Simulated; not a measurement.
Consider the formal exchange of groups at a C–Ge bond: `[CH3][GeH2][Cl]` + `Cl[SiH]1CN1` → `C[Si]1(Cl)CN1` + `[Cl][GeH3]`.

Isolated molecules relaxed with PBE0-D4/def2-TZVP; ΔE leaves out vibrations. CCSD(T)/CBS is the MP2 limit (def2-TZVPP, def2-QZVPP) plus CCSD(T) − MP2 in def2-TZVPP, frozen cores. Functionals use def2-TZVPP. B3LYP here is the variant with VWN-RPA as its local correlation; programs differ in this. HSE06 is defined as in plane-wave codes. For Ge outer-core shells are correlated without core-valence functions, which leaves a few kJ/mol of doubt a bond. Scalar relativity is left out up to krypton.

```json
{"level": "LDA (SPW92)", "ΔE (kJ/mol)": "-15.5", "difference from CCSD(T)/CBS": "-6.0"}
{"level": "PBE-D4", "ΔE (kJ/mol)": "-13.0", "difference from CCSD(T)/CBS": "-3.5"}
{"level": "revPBE-D4", "ΔE (kJ/mol)": "-13.9", "difference from CCSD(T)/CBS": "-4.4"}
{"level": "BLYP-D4", "ΔE (kJ/mol)": "-12.2", "difference from CCSD(T)/CBS": "-2.7"}
{"level": "r2SCAN-D4", "ΔE (kJ/mol)": "-13.8", "difference from CCSD(T)/CBS": "-4.3"}
{"level": "B97M-V", "ΔE (kJ/mol)": "-18.5", "difference from CCSD(T)/CBS": "-9.0"}
{"level": "r2SCANh-D4", "ΔE (kJ/mol)": "-13.9", "difference from CCSD(T)/CBS": "-4.4"}
{"level": "r2SCAN0-D4", "ΔE (kJ/mol)": "-14.0", "difference from CCSD(T)/CBS": "-4.5"}
{"level": "HSE06-D4", "ΔE (kJ/mol)": "-13.6", "difference from CCSD(T)/CBS": "-4.1"}
{"level": "BHLYP-D4", "ΔE (kJ/mol)": "-13.3", "difference from CCSD(T)/CBS": "-3.8"}
{"level": "CAM-B3LYP-D4", "ΔE (kJ/mol)": "-13.8", "difference from CCSD(T)/CBS": "-4.3"}
{"level": "ωB97M-V", "ΔE (kJ/mol)": "-13.7", "difference from CCSD(T)/CBS": "-4.2"}
{"level": "B2PLYP", "ΔE (kJ/mol)": "-10.0", "difference from CCSD(T)/CBS": "-0.5"}
{"level": "PBE-QIDH", "ΔE (kJ/mol)": "-11.5", "difference from CCSD(T)/CBS": "-2.0"}
{"level": "PBE", "ΔE (kJ/mol)": "-11.4", "difference from CCSD(T)/CBS": "-1.9"}
{"level": "revPBE", "ΔE (kJ/mol)": "-10.2", "difference from CCSD(T)/CBS": "-0.7"}
{"level": "r2SCAN", "ΔE (kJ/mol)": "-13.2", "difference from CCSD(T)/CBS": "-3.7"}
{"level": "B3LYP", "ΔE (kJ/mol)": "-10.5", "difference from CCSD(T)/CBS": "-1.0"}
{"level": "r2SCANh", "ΔE (kJ/mol)": "-13.3", "difference from CCSD(T)/CBS": "-3.8"}
{"level": "r2SCAN0", "ΔE (kJ/mol)": "-13.4", "difference from CCSD(T)/CBS": "-3.9"}
{"level": "HSE06", "ΔE (kJ/mol)": "-12.2", "difference from CCSD(T)/CBS": "-2.7"}
{"level": "BHLYP", "ΔE (kJ/mol)": "-11.5", "difference from CCSD(T)/CBS": "-2.0"}
{"level": "CAM-B3LYP", "ΔE (kJ/mol)": "-12.2", "difference from CCSD(T)/CBS": "-2.7"}
{"level": "LC-ωPBE", "ΔE (kJ/mol)": "-14.0", "difference from CCSD(T)/CBS": "-4.5"}
{"level": "RPA@PBE/def2-TZVPP", "ΔE (kJ/mol)": "-7.5", "difference from CCSD(T)/CBS": "2.0"}
{"level": "HF/def2-SVP", "ΔE (kJ/mol)": "-9.4", "difference from CCSD(T)/CBS": "0.1"}
{"level": "MP2/def2-SVP", "ΔE (kJ/mol)": "-9.2", "difference from CCSD(T)/CBS": "0.3"}
{"level": "CCSD/def2-SVP", "ΔE (kJ/mol)": "-9.2", "difference from CCSD(T)/CBS": "0.3"}
{"level": "CCSD(T)/def2-SVP", "ΔE (kJ/mol)": "-9.3", "difference from CCSD(T)/CBS": "0.2"}
{"level": "HF/def2-TZVPP", "ΔE (kJ/mol)": "-10.2", "difference from CCSD(T)/CBS": "-0.7"}
{"level": "MP2/def2-TZVPP", "ΔE (kJ/mol)": "-8.4", "difference from CCSD(T)/CBS": "1.1"}
{"level": "SCS-MP2/def2-TZVPP", "ΔE (kJ/mol)": "-7.7", "difference from CCSD(T)/CBS": "1.8"}
{"level": "CCSD/def2-TZVPP", "ΔE (kJ/mol)": "-9.0", "difference from CCSD(T)/CBS": "0.5"}
{"level": "CCSD(T)/def2-TZVPP", "ΔE (kJ/mol)": "-9.2", "difference from CCSD(T)/CBS": "0.3"}
{"level": "HF/def2-QZVPP", "ΔE (kJ/mol)": "-11.1", "difference from CCSD(T)/CBS": "-1.6"}
{"level": "MP2/def2-QZVPP", "ΔE (kJ/mol)": "-8.9", "difference from CCSD(T)/CBS": "0.6"}
{"level": "SCS-MP2/def2-QZVPP", "ΔE (kJ/mol)": "-8.3", "difference from CCSD(T)/CBS": "1.2"}
{"level": "HF/CBS(def2)", "ΔE (kJ/mol)": "-11.2", "difference from CCSD(T)/CBS": "-1.7"}
{"level": "MP2/CBS(def2)", "ΔE (kJ/mol)": "-8.8", "difference from CCSD(T)/CBS": "0.7"}
{"level": "CCSD/CBS(def2)", "ΔE (kJ/mol)": "-9.4", "difference from CCSD(T)/CBS": "0.1"}
{"level": "CCSD(T)/CBS", "ΔE (kJ/mol)": "-9.5", "difference from CCSD(T)/CBS": "0"}
```

Question: What do rigid-rotor, harmonic-oscillator terms from PBE0-D4/def2-TZVP frequencies (298.15 K, 1 bar) make of the CCSD(T)/CBS value? (An estimate is asked.)

Answer: the program gave: ΔZPE = -1.6 kJ/mol, ΔH = -10.6 kJ/mol, ΔS = -11 J/(mol·K), ΔG = -7.3 kJ/mol.

Largest T1 diagnostic among the species: 0.011.

Leaving LDA and LC-ωPBE aside and taking each functional with its dispersion term where it has one, the values spread over 8.6 kJ/mol, from B97M-V to B2PLYP. LDA lies −4.1 kJ/mol from PBE without D4.

CCSD(T)/CBS has its own doubt, a few kJ/mol and more with outer-core shells, so smaller differences from it don't rank the levels.

Wall times of runs on species here (5 to 11 atoms): BLYP-D4/def2-TZVPP single point (4 runs), 0.8 to 2.7 s each; PBE0-D4/def2-TZVPP single point (4 runs), 1.1 to 3.6 s each; CAM-B3LYP-D4/def2-TZVPP single point (4 runs), 1.4 to 4.3 s each; r2SCAN0-D4/def2-TZVPP single point (4 runs), 1.8 to 6.5 s each; wB97M-V/def2-TZVPP single point (4 runs), 3.7 to 14 s each; PBE0-D4/def2-TZVP vibrational analysis (4 runs), 14 s to 2.6 min each. They ran on 2 to 4 threads of AMD EPYC 7R43 or Intel Xeon Platinum 8259CL (where recorded). Some hosts were shared, and the program was a development build.
